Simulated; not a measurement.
Reactions of C₂H₈BNO (`COB(C)N`).

Calculated with an electronic-structure code (gas phase, PBE0-D4/def2-TZVP geometries, no zero-point term in ΔE). CCSD(T)/CBS is the MP2 limit (def2-TZVPP, def2-QZVPP) plus CCSD(T) − MP2 in def2-TZVPP, frozen cores. This one scheme is used for every species, atoms too. DFT in def2-TZVPP. B3LYP here is the variant with VWN-RPA as its local correlation; programs differ in this. No spin–orbit coupling; open shells (•) take unrestricted orbitals. Spin–orbit coupling would lower the free atoms: a little for B, C, O. For Se outer-core shells are correlated without core-valence functions, so the limit isn't a true one: a few kJ/mol of doubt a bond, and 10 to 20 or more in all where bonds break to atoms. Scalar relativity is left out up to krypton. One conformer a species, not always the lowest.

```
                                              reaction  B3LYP-D4 (kJ/mol)  ωB97X-V (kJ/mol)  CCSD(T)/CBS(def2) (kJ/mol)
                     `COB(C)N` + H–F → `COB(N)F` + CH₄               -148              -146                        -138
                     `COB(C)N` + H–F → `COB(C)F` + NH₃                -44               -45                         -39
                    `COB(C)N` + H₂O → `CB(N)O` + CH₃OH                  2                 0                           4
                `COB(C)N` → B• + 2 C• + 8 H• + N• + O•               5183              5172                        5155
                                   `COB(C)N` → `BNCOC`                238               234                         242
    `COB(C)N` + `N#C[SiH3]` → `CB(N)[SiH2]C#N` + CH₃OH                122               122                         121
                     `COB(C)N` + H₂O → `COB(C)O` + NH₃                -28               -29                         -25
       `COB(C)N` + `COB(S)OC` → `COB(N)OC` + `COB(C)S`                  5                 5                           3
`COB(C)N` + `CC=[Se]` → `CB(N)C=[Se]` + dimethyl ether                155               157                         156
                         `COB(C)N` + H₂ → `CBOC` + NH₃                 83                81                          81
```

Largest T1 diagnostic: 0.016, for `CC=[Se]`.

Wall times of runs on species here (2 to 14 atoms): PBE0-D4/def2-TZVPP single point (21 runs), 0.05 to 12 s each on 2 to 8 threads, plus one NVIDIA H100 GPU for one of the runs; wB97X-V/def2-TZVPP single point (21 runs), 0.15 to 23 s each on 2 to 8 threads, plus one NVIDIA H100 GPU for one of the runs; CCSD(T)/def2-TZVPP single point (21 runs), 0.1 s to 18 min each on 2 to 8 threads, plus one NVIDIA H100 GPU for 4 of the runs; PBE0-D4/def2-TZVP vibrational analysis (15 runs), 0.15 s to 5 min each on 2 to 8 threads. They ran on various AMD EPYC and Arm Neoverse processors (where recorded). Some hosts and some GPUs were shared, so the times are rough. The program was a development build.
